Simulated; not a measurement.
`CC(Cl)I` + H₂O → `OC(Cl)I` + CH₄ at 400 K and 1 bar (formal hydrolysis of a C–C bond).

Isolated molecules relaxed with PBE0-D4/def2-TZVP; ΔE leaves out vibrations. CCSD(T)/CBS adds triple-zeta CCSD(T) − MP2 to the extrapolated MP2 energy (def2 sets, frozen cores). This one scheme is used for every species. Elements past krypton have def2 core potentials. For I outer-core shells are correlated without core-valence functions, which leaves a few kJ/mol of doubt a bond. One conformer a species, not always the lowest.

| species | CCSD(T)/CBS energy (Eh) | H − E (kJ/mol) | S (J/(mol·K)) |
| --- | --- | --- | --- |
| `CC(Cl)I` | -835.73159 | 172.9 | 347.9 |
| H₂O | -76.37941 | 69.8 | 198.6 |
| `OC(Cl)I` | -871.63413 | 109.9 | 340.9 |
| CH₄ | -40.46206 | 131.3 | 197.2 |

H − E and S are ideal-gas, rigid-rotor, harmonic terms from PBE0-D4/def2-TZVP, for one conformer and one mirror image of each species. 1 Eh = 2625.50 kJ/mol, R = 8.31446 J/(mol·K).

Problem. By hand: ΔE, ΔH, ΔS and ΔG.

Solution. ΔE = (-871.63413) + (-40.46206) − (-835.73159) − (-76.37941) = 0.01481 Eh = 38.9 kJ/mol. Δ(H − E) = 109.9 + 131.3 − 172.9 − 69.8 = -1.5, so ΔH = 37.4 kJ/mol. ΔS = 340.9 + 197.2 − 347.9 − 198.6 = -8.4 J/(mol·K). ΔG = 37.4 − 400 × (-8.4)/1000 = 40.8 kJ/mol.

Problem. By hand: the equilibrium constant, and the temperature at which ΔG would vanish if ΔH and ΔS stayed fixed.

Solution. log₁₀ K = −ΔG/(RT ln 10) = -5.3. ΔH and −TΔS have one sign here, so there is no such temperature.

The number of gas molecules stays the same, so ΔS is small and ΔH decides. A doubt of 5 kJ/mol in ΔE shifts log₁₀ K by 0.7 here. Other conformers and mirror images would add mixing entropy, several J/(mol·K) or more a flexible species. These are equilibria of isolated gas molecules and say nothing of rates. Largest T1 diagnostic: 0.010 (customary marks: 0.02 for closed shells, 0.045 for open ones).

ΔS is within the doubt of such terms, so its sign, and with it that verdict, could turn.

Wall-clock times of runs on species here (3 to 8 atoms): PBE0-D4/def2-TZVP relaxation (4 runs), 0.8 to 36 s each; PBE0-D4/def2-TZVP vibrational analysis (4 runs), 0.8 s to 2 min each. They ran on 2 to 4 threads of Arm Neoverse V1 (where recorded). Some hosts were shared with other jobs. The program was a development build.
